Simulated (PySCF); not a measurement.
Telling isomers of C₅H₁₀F₂OSi apart by NMR

No solvent model, one averaged value for each set of equivalent atoms, one computed conformer, no relativistic terms. PBE0-D3(BJ)/def2-SVP geometry; shieldings: GIAO PBE0/pcSseg-1; PySCF.

Scale: TMS for 1H (31.27 ppm), 13C (184.41 ppm) (reference shieldings calculated alike). Splittings of carbon signals by F and P are missing where no couplings were computed. Where no couplings were computed, multiplicities follow the n + 1 count of equivalent neighbours, and m marks all less simple cases (inequivalent or close neighbours, rings, F or P nearby). Shifts are as computed. Against solution values, carbons near 30 ppm lie about +2 ppm off and those near 130 ppm about +5 ppm. Of 1211 compounds with measured shifts, 218 miss one by over three times the rms of a fit or turn the order of signals round; such compounds aren't used in these exercises.

(1) Tabulate the signals of `FC(F)[SiH]1CCOCC1`, `C[C@@H]1C[SiH2][C@@H](F)[C@H](F)O1` and their relative energies.

(2) What is the quickest way to tell FC(F)[SiH]1CCOCC1 from C[C@@H]1C[SiH2][C@@H](F)[C@H](F)O1?

Results:

(1) 
```json
{"SMILES": "FC(F)[SiH]1CCOCC1", "carbon types": "1×CH 4×CH2", "δC": "126.5, 67.9, 8.7", "δH": "6.23 (m, 1H), 4.17 (m, 2H), 4.13 (m, 1H), 3.53 (m, 2H), 1.04 (m, 2H), 0.66 (m, 2H)", "E rel. (kcal/mol)": "0.0"}
{"SMILES": "C[C@@H]1C[SiH2][C@@H](F)[C@H](F)O1", "carbon types": "3×CH 1×CH2 1×CH3", "δC": "109.5, 80.1, 70.7, 25.7, 10.7", "δH": "5.82 (m, 1H), 4.47 (m, 1H), 4.36 (m, 1H), 4.32 (m, 1H), 4.07 (m, 1H), 1.68 (m, 1H), 1.44 (d, 3H), 0.61 (m, 1H)", "E rel. (kcal/mol)": "1.5"}
```

Energies are electronic energies at PBE0/pcSseg-1 on these geometries, without zero-point or thermal terms, each for the one conformer computed, which needn't be the lowest.

(2) Count the carbon signals: 3 against 5. The first has an sp3 CH2 bonded to O at 67.9 ppm, the second a methyl carbon (CH3) at 25.7 ppm. Their most deshielded carbons lie at 126.5 and 109.5 ppm. In the proton spectra the most deshielded non-exchanging signals are 6.23 (m, 1H) and 5.82 (m, 1H).

Of two timed runs behind this (PBE0/pcSseg-1 NMR shielding; inputs of 19 atoms), the shorter took 32 s of wall time and the longer 75 s, on one thread of Arm Neoverse N1 or Intel Xeon 6975P-C. The hosts were shared with other jobs.
